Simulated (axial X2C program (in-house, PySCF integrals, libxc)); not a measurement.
**How long does RgH take?**

A bond scan computed with an in-house all-electron X2C program for linear molecules (integrals from PySCF). Basis: Rg dyall-v2z [12s14p11d8f], H dyall-v2z [5s1p] (cores contracted in-house).

The run was started with this input:
```json
{"zs": [111, 1], "q": 0, "bas": ["dyall-v2z", "dyall-v2z"], "levels": ["PBE0", "HF", "PBE50", "BHandHLYP"], "cc": false, "r0": 1.53, "npts": 10, "nst": 2, "ntry": 6}
```
```bash
python so2c.py task.json out
```

Keys: zs atomic numbers; q charge; bas basis sets; levels methods; cc coupled cluster on or off; r0 starting distance in Å; npts points on the curve; nst determinants followed; ntry starts of the search. HF also brings MP2.

Hardware: 1 thread of Intel(R) Xeon(R) Processor @ 2.30GHz, on a shared host.

Wall time of one point of each curve, integrals apart:

```json
{"Hamiltonian": "spin-free", "level": "PBE0", "points": "10", "seconds a point": "0.32"}
{"Hamiltonian": "spin-free", "level": "HF", "points": "10", "seconds a point": "0.16"}
{"Hamiltonian": "spin-free", "level": "PBE50", "points": "10", "seconds a point": "0.33"}
{"Hamiltonian": "spin-free", "level": "BHandHLYP", "points": "10", "seconds a point": "0.35"}
{"Hamiltonian": "2c", "level": "PBE0", "points": "10", "seconds a point": "0.41"}
{"Hamiltonian": "2c", "level": "HF", "points": "10", "seconds a point": "0.29"}
{"Hamiltonian": "2c", "level": "PBE50", "points": "10", "seconds a point": "0.45"}
{"Hamiltonian": "2c", "level": "BHandHLYP", "points": "10", "seconds a point": "0.43"}
```

The rest:

Search with its distance optimisation 16 s, atoms 13 s, whole task 67 s. Coupled cluster runs on the points near the minimum only. The program drops outer points, and coupled cluster, when its time limit (not in the input) nears; MP2, further determinants and curves that did not converge are not in the table.
